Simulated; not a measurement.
Program: an electronic-structure code.

The input (input.yaml):

```yaml
accuracy: low
crystal:
  lattice:
    - [8.004449, 0.0, 0.0]
    - [4.002224, 6.932056, 0.0]
    - [0.0, 0.0, 18.634753]
  atoms:
    - { symbol: H, position: [0.1666667, 0.1666667, 0.0536632] }
    - { symbol: H, position: [0.6666667, 0.1666667, 0.0536632] }
    - { symbol: H, position: [0.1666667, 0.6666667, 0.0536632] }
    - { symbol: H, position: [0.6666667, 0.6666667, 0.0536632] }
    - { symbol: Ge, position: [0.1666667, 0.1666667, 0.1368411] }
    - { symbol: Ge, position: [0.6666667, 0.1666667, 0.1368411] }
    - { symbol: Ge, position: [0.1666667, 0.6666667, 0.1368411] }
    - { symbol: Ge, position: [0.6666667, 0.6666667, 0.1368411] }
    - { symbol: Ge, position: [-0.1666667, 0.3333333, 0.1806813] }
    - { symbol: Ge, position: [0.3333333, 0.3333333, 0.1806813] }
    - { symbol: Ge, position: [-0.1666667, 0.8333333, 0.1806813] }
    - { symbol: Ge, position: [0.3333333, 0.8333333, 0.1806813] }
    - { symbol: Ge, position: [-0.1666667, 0.3333333, 0.3122017] }
    - { symbol: Ge, position: [0.3333333, 0.3333333, 0.3122017] }
    - { symbol: Ge, position: [-0.1666667, 0.8333333, 0.3122017] }
    - { symbol: Ge, position: [0.3333333, 0.8333333, 0.3122017] }
    - { symbol: Ge, position: [0.0, 0.0, 0.3560419] }
    - { symbol: Ge, position: [0.5, 0.0, 0.3560419] }
    - { symbol: Ge, position: [0.0, 0.5, 0.3560419] }
    - { symbol: Ge, position: [0.5, 0.5, 0.3560419] }
    - { symbol: "N", position: [0.6814625, 0.1740558, 0.5995176] }
    - { symbol: "N", position: [0.8199588, 0.025718, 0.6048839] }
basis:
  ecutwfc: 420.0
kpoints:
  mp_grid: { grid: [1, 1, 1] }
hamiltonian:
  xc: pbe
  dispersion: d3bj
  pseudopotentials: { kind: paw, paw: { folder: soft_1 } }
scf:
  occupations: { method: fermi_dirac, width: 0.02 }
  lower_state_search: "off"
  max_iter: 68
md:
  timestep: 0.5
  n_steps: 25
  ensemble: nve
  initial_velocities: zero
  seed: 192940
  initial_site_velocities:
    - { site: 20, velocity: [0.005335, 0.0, -0.006358] }
    - { site: 21, velocity: [0.005335, 0.0, -0.006358] }
  constraints: [{ sites: [0, 1, 2, 3, 4, 5, 6, 7] }]
  temperature: 30000.0
```

Command:

```bash
$ dft run input.yaml --threads 2 --pin off --max-ram 5120MiB --backend cpu --events-out ev --progress --plain --runs-dir out
```

Task: Does this input run?

Result: The input was rejected before any iteration.

```
Error: invalid value for `md.temperature`: is set but nothing consumes it — an nve run with initial_velocities: zero has no temperature; set ensemble: nvt_langevin / nvt_nose_hoover / npt_langevin, or initial_velocities: maxwell_boltzmann, or drop the field
```

Time and hardware: the PBE-D3(BJ) dynamics run behind this (22 atoms in its input) lasted 0.02 s of wall time on 2 threads of AMD EPYC 9R45 (Zen 5). The host was shared with other jobs. The program was a development build.
